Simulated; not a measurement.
Compare A (`[SiH3][GeH]1[CH2][O]1`) with its isomer B (`[CH3][Ge][O][SiH3]`).

Isolated molecules relaxed with PBE0-D4/def2-TZVP; ΔE leaves out vibrations. CCSD(T)/CBS adds triple-zeta CCSD(T) − MP2 to the extrapolated MP2 energy (def2 sets, frozen cores). DFT in def2-TZVPP. B3LYP here is the variant with VWN-RPA as its local correlation; programs differ in this. For Ge outer-core shells are correlated without core-valence functions, which leaves a few kJ/mol of doubt a bond. Scalar relativity is left out up to krypton. Each species was taken in one conformer, which may not be the lowest.

Problem. Which isomer does CCSD(T)/CBS put lower? Give the gap. (Estimate.)

Solution. Computed: B, by 59.3 kcal/mol.

Problem. Give E(B) − E(A) in kcal/mol with PBE-D4, ωB97M-V, MP2/def2-TZVPP, B3LYP, PBE0-D4, CCSD/def2-TZVPP, CCSD(T)/def2-TZVPP. (An estimate is asked.)

Solution. The calculation gave: PBE-D4 -52.1, ωB97M-V -61.8, MP2/def2-TZVPP -58.1, B3LYP -61.8, PBE0-D4 -54.6, CCSD/def2-TZVPP -60.1, CCSD(T)/def2-TZVPP -57.7. None reverses the order clearly.

Largest T1 diagnostic: 0.015.

In def2-TZVPP, CCSD(T) changes the Hartree–Fock value by +13.3 kcal/mol (the triples alone add +2.4 kcal/mol) and MP2 changes it by +12.9 kcal/mol. From PBE to PBE0 (25 % exact exchange), in def2-TZVPP and without D4, E(B) − E(A) moves by −2.6 kcal/mol.

Wall-clock times of runs on species here (10 atoms): PBE-D4/def2-TZVPP single point (2 runs), 2.1 to 4.9 s each on 2 to 4 threads; B97M-V/def2-TZVPP single point, 12 s on 2 threads; PBE0-D4/def2-TZVP relaxation (2 runs), 33 to 70 s each on 2 to 4 threads; PBE0-D4/def2-TZVP vibrational analysis, 7.9 min on 2 threads. The processor was Arm Neoverse V2 (where recorded). Some hosts were shared, and the program was a development build.
